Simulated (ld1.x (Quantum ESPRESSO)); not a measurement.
Transferability test, TM potential for copper

- Element: Cu
- Generator: ld1.x (Quantum ESPRESSO) 7.5
- Type: norm-conserving Troullier–Martins (Kleinman–Bylander form)
- Functional: PBE
- Relativity: fully relativistic
- Frozen core: [Ne]
- Valence charge: 19
- Reference configuration: 3s2 3p6 3d10 4s1 4p0
- Partial waves: 3s (bound): rc 0.80 bohr; 3p (bound): rc 1.00 bohr; 3d (bound): rc 1.45 bohr
- Local potential: the d channel
- Core correction: a·sin(br)/r model core, default radius (core density twice the valence density)

Open shells are filled in proportion to 2j + 1 (rel_dist='average').

Occupied shells without a wave of their own: 4s. They enter only through the test configuration that unscreens the potential, and ld1.x also counts them in the model core charge.

Energies are relative to the spin-unpolarised reference configuration 3s2 3p6 3d10 4s1 4p0; without spin polarisation the order of configurations can differ from experiment. The d channel is local and has no spin–orbit splitting in the pseudo-atom.

ld1.x takes every shell without a wave as core, so the model core holds the 4s electrons as well and exchange and correlation see them twice. This cancels in the reference configuration, but the file is broken for other ones, and its errors say nothing about a proper core correction.

```csv
valence configuration,charge,ΔE all-electron (eV),error AE − PS (meV)
3s2 3p6 3d10 4s0 4p0,+1,8.149,+334
3s2 3p6 3d9 4s0 4p0,+2,29.482,+331
3s2 3p6 3d8 4s0 4p0,+3,68.501,+232
3s2 3p6 3d9 4s2 4p0,0,1.971,-398
3s2 3p6 3d9 4s1 4p0,+1,11.579,-24
3s1 3p6 3d10 4s1 4p0,+1,122.230,-235
3s2 3p6 3d10 4s0 4p1,0,4.136,+191
```

Levels in the configuration 3s2 3p6 3d9 4s1 4p0:

```csv
level,all-electron (eV),pseudo (eV)
3s j=1/2,-129.354,-129.460
3p j=1/2,-88.443,-88.545
3p j=3/2,-85.837,-85.940
3d j=3/2,-19.033,-18.894
3d j=5/2,-18.737,-18.894
4s j=1/2,-13.594,-13.222
```

The potential misses its own reference levels by up to 0.3 eV.

The calculation behind this took 2.9 s (wall time) on one thread (processor not recorded).
